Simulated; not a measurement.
`O=C([SiH3])O[SiH3]` and `[NH2][AlH][C](=O)O[SiH3]` differ in one atom or group.

PBE0-D4/def2-TZVP geometries, multiplicity 1. Each molecule was computed in one conformer, which needn't be the lowest.

| property | `O=C([SiH3])O[SiH3]` |
| --- | --- |
| HOMO–LUMO gap (ωB97M-V/def2-TZVPP) / eV | 11.58 |
| LUMO energy (PBE/def2-TZVPP) / eV | -2.08 |
| size of the dipole moment (B3LYP/def2-TZVPP) / D | 1.44 |
| LUMO energy (B3LYP/def2-TZVPP) / eV | -1.26 |
| HOMO energy (PBE/def2-TZVPP) / eV | -6.60 |
| HOMO–LUMO gap (PBE/def2-TZVPP) / eV | 4.51 |

Task: What does the change do to each property? (An estimate is asked.)

Result: the program gave:
| property | `[NH2][AlH][C](=O)O[SiH3]` | shift |
| --- | --- | --- |
| HOMO–LUMO gap (ωB97M-V/def2-TZVPP) / eV | 10.15 | -1.43 |
| LUMO energy (PBE/def2-TZVPP) / eV | -2.44 | -0.36 |
| size of the dipole moment (B3LYP/def2-TZVPP) / D | 2.74 | 1.30 |
| LUMO energy (B3LYP/def2-TZVPP) / eV | -1.78 | -0.52 |
| HOMO energy (PBE/def2-TZVPP) / eV | -6.09 | 0.51 |
| HOMO–LUMO gap (PBE/def2-TZVPP) / eV | 3.65 | -0.86 |

With PBE0 the HOMO rises by 0.54 eV and the LUMO falls by 0.55 eV, so the gap narrows by about 1.09 eV. PBE moves the HOMO by 0.51 eV and ωB97M-V by 0.55 eV. Dipoles are sizes alone; their direction can turn.

B3LYP here is the variant with VWN-RPA as its local correlation; programs differ in this.

Positive LUMOs are unbound, so they and the gaps depend on the basis.

Wall-clock times of runs on species here (11 to 12 atoms): PBE0-D4/def2-TZVPP single point (2 runs), 3.4 to 4.6 s each; wB97M-V/def2-TZVPP single point (2 runs), 13 to 17 s each; PBE0-D4/def2-TZVP relaxation (2 runs), 30 to 39 s each. They ran on 4 threads of Arm Neoverse V1. The hosts were shared, and the program was a development build.
